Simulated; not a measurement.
Dynamic dipole polarisability and lines of the krypton ion Kr24+, [Ne] 3s2. Method: scalar-relativistic Kohn-Sham, exchange-only LDA, spin-polarised, spherical densities, finite nucleus; Fermi nuclear charge, rms radius of each element as measured or else 0.836 A^(1/3) + 0.57 fm; computed with a radial shooting solver on a logarithmic mesh with Libxc functionals. Time-dependent linear response with the Hartree and adiabatic exchange-only LDA kernel, continuum included through the Sternheimer equations, no spin-orbit coupling, so fine structure and intercombination lines are absent. Lines are the poles of the dipole polarisability below minus the highest occupied eigenvalue, found on a grid refined at the orbital gaps; the lowest seven at most are given, and weak or close lines can be missed. The first line takes the name of the lowest orbital gap if no other gap lies below it; otherwise a line is named after a gap within 0.6 % of it, if that gap stands alone.

| photon energy (eV) | alpha (bohr^3) |
|---|---|
| 0 | 0.07432 |
| 18.547 | 0.07861 |
| 92.735 | -0.1679 |
| 166.92 | -0.01675 |

Lines (eV, oscillator strength): 77.892 (15.92 nm, 3s-3p), f = 0.585; 564.63 (2.196 nm, 3s-4p), f = 0.550; 780.40 (1.589 nm, 3s-5p), f = 0.160; 892.01 (1.390 nm, 3s-6p), f = 0.0715; 957.45 (1.295 nm, 3s-7p), f = 0.0390; 999.14 (1.241 nm, 3s-8p), f = 0.0239. Higher lines, where found, are left out when the end of the mesh affects them. Those listed give 98 % of the static polarisability (sum of f/w^2). Orbital energy gaps for comparison: 3s-3p 63.890 eV; 3s-4p 565.20 eV; 3s-5p 780.50 eV; 3s-6p 891.99 eV; 3s-7p 957.41 eV.

Run time: the run behind this took 7.3 s (wall time) on one thread (processor not recorded).
